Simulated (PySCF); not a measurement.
Two-component Hartree-Fock for Hs(81+) (hassium, charge +81)

Start: [Ar] 3d9; 3d3/2 filled at m_j = -3/2, -1/2, +1/2, +3/2; 3d5/2 filled at m_j = -3/2, -1/2, +1/2, +3/2, +5/2. Calculated with PySCF 2.14 in an even-tempered Gaussian basis (14 s from 34 bohr⁻², ratio 2.8; 13 p from 44 bohr⁻², ratio 2.8; 8 d from 44 bohr⁻², ratio 2.8; 3 f from 150 bohr⁻², ratio 3): generalised Hartree-Fock with the X2C-1e Hamiltonian and a Gaussian nucleus; one run each with spin-orbit coupling (SO) switched off, then screened by Boettger's factors.

```
spinor shell  electrons  ε, spin-free (eV)  ε, screened SO (eV)  weight of nominal j (screened SO)  rms radius, screened SO (bohr)
       1s1/2          2          -180700.4            -180474.4                              1.000                          0.0116
       2s1/2          2           -41236.5             -41165.8                              1.000                          0.0474
       2p1/2          2           -33354.2             -40161.2                              1.000                          0.0389
       2p3/2          4           -33354.2             -31295.4                              1.000                          0.0507
       3s1/2          2           -15167.1             -15147.3                              1.000                           0.120
       3p1/2          2           -12980.1             -14708.5                              1.000                           0.113
       3p3/2          4           -12980.1             -12433.2                              1.000                           0.135
       3d3/2          4           -11581.5             -11829.5                              1.000                           0.114
       3d5/2          5           -11581.5             -11412.4                              1.000                           0.119
```

```json
{"quantity": "E (hartree)", "spin-free": "-35437.33199", "screened SO": "-35705.05259"}
{"quantity": "M_J", "spin-free": "5/2", "screened SO": "5/2"}
{"quantity": "⟨J²⟩", "spin-free": "8.750", "screened SO": "8.750"}
{"quantity": "⟨L²⟩", "spin-free": "6.000", "screened SO": "6.381"}
{"quantity": "⟨S²⟩", "spin-free": "0.750", "screened SO": "1.132"}
```

Each row is a mean over spinors that exchange with the open shell spreads, by up to 41.825 eV (3p3/2).

Breit and QED terms are absent; they matter most for the inner s and p1/2 levels.

Densities and radii are taken from the X2C orbitals without a picture-change correction, which distorts them close to the nucleus.

Without spin-orbit coupling the j labels of p, d and f shells carry no meaning; the spin-free column gives the mean over the occupied spinors of each nl shell.
